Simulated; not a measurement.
Cr(3-Clacac)3 (C15H18Cl3CrO6) was relaxed with PBE-D4 (def2-SVP) in these states: charge +1 triplet, neutral quartet. The geometries follow in no particular order.

Single mean-field runs in def2-SVP are fitted with def2-universal-jkfit.

A:

```xyz
43

Cr    0.0219   -0.0165    0.0004
O    -0.9470   -0.7415   -1.5315
C    -1.9962   -1.4740   -1.5415
C    -2.5171   -1.8708   -2.8991
C    -2.6583   -1.9090   -0.3619
Cl   -4.1051   -2.8977   -0.5559
C    -2.2322   -1.6183    0.9619
C    -3.0064   -2.1413    2.1446
O    -1.1954   -0.9180    1.2310
H    -3.5575   -1.5132   -3.0398
H    -2.5511   -2.9748   -2.9985
H    -1.8609   -1.4408   -3.6765
H    -2.5107   -1.8109    3.0746
H    -4.0517   -1.7714    2.1207
H    -3.0667   -3.2483    2.1177
O     1.2570    0.8824   -1.2148
C     1.1575    2.0433   -1.7436
C     2.2735    2.4491   -2.6718
C     0.0734    2.9273   -1.4935
Cl    0.0994    4.4972   -2.2956
C    -1.0278    2.6407   -0.6427
C    -2.1187    3.6601   -0.4371
O    -1.1636    1.5343   -0.0142
H     2.7669    3.3748   -2.3120
H     1.8777    2.6794   -3.6819
H     3.0086    1.6270   -2.7324
H    -2.8742    3.2450    0.2534
H    -1.7021    4.6006   -0.0226
H    -2.5930    3.9284   -1.4030
O     1.1821   -1.5857    0.0115
C     2.1586   -1.8555    0.7933
C     2.8791   -3.1538    0.5341
C     2.5688   -1.0051    1.8551
Cl    3.9247   -1.5366    2.8488
C     1.9685    0.2428    2.1729
C     2.4803    1.0631    3.3291
O     0.9860    0.7387    1.5200
H     2.8356   -3.8117    1.4258
H     3.9545   -2.9713    0.3338
H     2.4134   -3.6578   -0.3313
H     1.8838    1.9894    3.4058
H     2.4122    0.4891    4.2756
H     3.5524    1.3111    3.1914
```

B:

Cartesian coordinates in Å:
```
Cr -0.320 0.233 0.067
O -1.042 1.126 1.612
C -0.432 1.943 2.385
C -1.072 2.241 3.705
C 0.782 2.592 1.986
Cl 1.525 3.689 3.107
C 1.277 2.556 0.653
C 2.369 3.477 0.201
O 0.785 1.761 -0.232
H -1.278 3.326 3.806
H -0.375 1.980 4.529
H -2.006 1.664 3.804
H 2.591 3.295 -0.865
H 2.077 4.536 0.352
H 3.282 3.318 0.812
O -1.379 -1.330 0.356
C -2.213 -1.871 -0.462
C -2.670 -3.261 -0.142
C -2.712 -1.170 -1.597
Cl -3.817 -1.996 -2.649
C -2.529 0.239 -1.784
C -3.308 0.989 -2.819
O -1.734 0.917 -1.046
H -2.426 -3.947 -0.979
H -3.773 -3.295 -0.025
H -2.181 -3.608 0.785
H -3.047 2.060 -2.776
H -3.081 0.584 -3.827
H -4.398 0.852 -2.668
O 1.057 -0.505 1.177
C 2.045 -1.268 0.874
C 2.932 -1.698 2.002
C 2.299 -1.691 -0.465
Cl 3.684 -2.703 -0.746
C 1.493 -1.339 -1.588
C 1.838 -1.814 -2.967
O 0.442 -0.609 -1.477
H 3.978 -1.378 1.818
H 2.958 -2.805 2.076
H 2.564 -1.266 2.949
H 1.092 -1.436 -3.687
H 2.852 -1.467 -3.254
H 1.872 -2.923 -2.999
```

Problem. Judge from the bond lengths which geometry belongs to which state (an estimate).

Solution. A is the neutral quartet (Cr1–O16 1.952 Å, Cr1–O9 1.952 Å, Cr1–O30 1.952 Å); B is the charge +1 triplet (Cr1–O16 1.909 Å, Cr1–O9 1.909 Å, Cr1–O30 1.917 Å).

At PBE-D4/def2-SVP the relaxed charge 1 triplet is spin-contaminated (final ⟨S²⟩ up to 2.27, 2.00 for a pure state).

Of two timed runs behind this (PBE-D4/def2-SVP relaxation; inputs of 43 atoms), the shorter needed 35 s of wall time and the longer 77 s, on one NVIDIA H100 GPU, with 2 threads of AMD EPYC 7R13. Launch command: `dft run in.yaml --threads 2 --pin off --events-out ev --progress --plain --max-ram 32768MiB --backend cuda --devices 0, --max-vram 18GiB`. The hosts and some GPUs were shared, so the times are rough. The program was a development build.
